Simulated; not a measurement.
Spin polarisation of the 6p5 shell in At. Start: [Hg] 6p(up 2.5, down 2.5); electrons of 6p are moved from spin down to spin up, other shells keep equal spins. Method: scalar-relativistic Kohn-Sham, PBE, spin-polarised, spherical densities, finite nucleus; Fermi nuclear charge, rms radius of each element as measured or else 0.836 A^(1/3) + 0.57 fm; computed with a radial shooting solver on a logarithmic mesh with Libxc functionals.

moment (Bohr magnetons)	E - E(0) (eV)	e(6p up) (eV)	e(6p down) (eV)	6s down minus up (eV)
0	0.000	-6.669	-6.669	0.000
0.25	-0.009	-6.740	-6.595	0.130
0.5	-0.036	-6.809	-6.518	0.260
0.75	-0.082	-6.875	-6.437	0.390
1	-0.146	-6.938	-6.354	0.521

At moment 1 the spin-polarisation energy is -0.146 eV and the 6p exchange splitting 0.583 eV, that is 0.583 eV per Bohr magneton; E = -I m^2/4 would give I = 0.583 eV.

Run times: 5 timed runs behind this needed 0.39 s of wall time each, on one thread (processor not recorded).
